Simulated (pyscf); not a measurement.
A first-order saddle from PySCF, ωB97X-D3(BJ)/def2-SVP:

```xyz
12

F     -0.8094    -2.3068     1.0023
C     -0.9618    -1.0614     1.4458
F     -2.0117    -0.4588     0.4131
O     -0.0080    -0.2484     1.2451
Si    -0.7280     0.7621    -0.3093
O     -1.8616     1.3100    -1.3768
O     -0.4190     2.1491     0.5365
O      0.3098    -0.0296    -1.3044
H     -1.5416    -1.0598     2.3844
H     -2.2044     2.1814    -1.1547
H      0.1156     2.0177     1.3268
H      0.9452    -0.5839    -0.8395
```
Charge 0, spin multiplicity 1.

Surface: singlet, charge 0. Lowest wavenumbers (cm⁻¹): 306i, 52, 82, 186, 255.

Problem. What reaction is this the transition state of?

Solution. HO–Si(OH)(OH)–O–CH(F)–F <-> O=CH–F + HO–Si(OH)(OH)–F, an elimination read from left to right: C–F, O–Si broken and F–Si formed. At ωB97M-D3(BJ)/def2-TZVP it lies +32.0 kcal/mol from the left side (each side as separated species at their lowest minima found). On the product side the descent ends in a complex (not fully relaxed), 5.3 kcal/mol under the separated species and 39.5 kcal/mol under the saddle at ωB97X-D3(BJ)/def2-TZVP. One saddle was located; it need not be the lowest between these sides.
